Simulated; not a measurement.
Ts, configuration [Rn] 5f14 6d10 7s2 7p5 (a chosen configuration; the ground configuration is not known). Method: scalar-relativistic Kohn-Sham, LDA (Slater exchange, Perdew-Wang correlation), spin-polarised, spherical densities, finite nucleus; open shells are filled with parallel spins first (spin-orbit coupling, left out, can overturn this in heavy ions); Fermi nuclear charge, rms radius 6.13 fm (estimated from 0.836 A^(1/3) + 0.57 fm); computed with a radial shooting solver on a logarithmic mesh with Libxc functionals.

Radial electron density D(r) = 4 pi r^2 rho(r):

| r (bohr) | D(r) (e/bohr) | spin D(r) |
|---|---|---|
| 0.001533 | 125.6 | -0.0000563 |
| 0.001785 | 138.9 | -0.0000477 |
| 0.002095 | 152.7 | -0.0000288 |
| 0.002458 | 165.6 | 0.00000550 |
| 0.002885 | 176.8 | 0.0000630 |
| 0.003386 | 185.4 | 0.000155 |
| 0.003973 | 190.6 | 0.000295 |
| 0.004625 | 191.7 | 0.000494 |
| 0.005428 | 188.7 | 0.000795 |
| 0.00637 | 181.9 | 0.00122 |
| 0.007475 | 172.5 | 0.00181 |
| 0.008772 | 162.9 | 0.00258 |
| 0.01029 | 156.5 | 0.00354 |
| 0.01198 | 156.4 | 0.00460 |
| 0.01406 | 165.2 | 0.00577 |
| 0.0165 | 183.6 | 0.00676 |
| 0.01937 | 208.4 | 0.00727 |
| 0.02273 | 232.8 | 0.00691 |
| 0.02646 | 247.4 | 0.00551 |
| 0.03105 | 247.3 | 0.00303 |
| 0.03644 | 231.5 | 0.000300 |
| 0.04276 | 209.3 | -0.00121 |
| 0.05018 | 196.6 | 0.0000913 |
| 0.05888 | 204.6 | 0.00452 |
| 0.06855 | 227.7 | 0.00959 |
| 0.08044 | 248.1 | 0.0117 |
| 0.0944 | 242.9 | 0.00773 |
| 0.1108 | 211.3 | 0.00101 |
| 0.13 | 179.5 | 0.000319 |
| 0.1526 | 174.6 | 0.00994 |
| 0.1776 | 190.5 | 0.0198 |
| 0.2084 | 195.5 | 0.0164 |
| 0.2446 | 165.5 | 0.00246 |
| 0.287 | 117.7 | 0.00297 |
| 0.3368 | 87.34 | 0.0267 |
| 0.3921 | 83.71 | 0.0407 |
| 0.4601 | 86.60 | 0.0194 |
| 0.54 | 77.87 | -0.00473 |
| 0.6337 | 59.80 | 0.0238 |
| 0.7436 | 43.53 | 0.0849 |
| 0.8727 | 33.16 | 0.0948 |
| 1.016 | 26.34 | 0.0340 |
| 1.192 | 19.90 | -0.0211 |
| 1.399 | 14.12 | 0.0343 |
| 1.642 | 9.645 | 0.203 |
| 1.927 | 6.571 | 0.388 |
| 2.261 | 4.516 | 0.485 |
| 2.632 | 3.123 | 0.462 |
| 3.089 | 2.008 | 0.352 |
| 3.625 | 1.168 | 0.217 |
| 4.254 | 0.5900 | 0.109 |
| 4.992 | 0.2494 | 0.0432 |
| 5.858 | 0.08539 | 0.0133 |
| 6.819 | 0.02463 | 0.00331 |
| 8.003 | 0.005090 | 0.000546 |
| 9.391 | 0.0007725 | 0.0000582 |

D(r) has 5 maxima, at r = 0.00448, 0.0287, 0.0851, 0.199, 0.453 bohr, and minima at 0.0112, 0.0514, 0.144, 0.374 bohr, inside which lie 1.76, 10.41, 30.25, 62.94 electrons.

The calculation behind this took 0.41 s of wall time on one thread (processor not recorded).
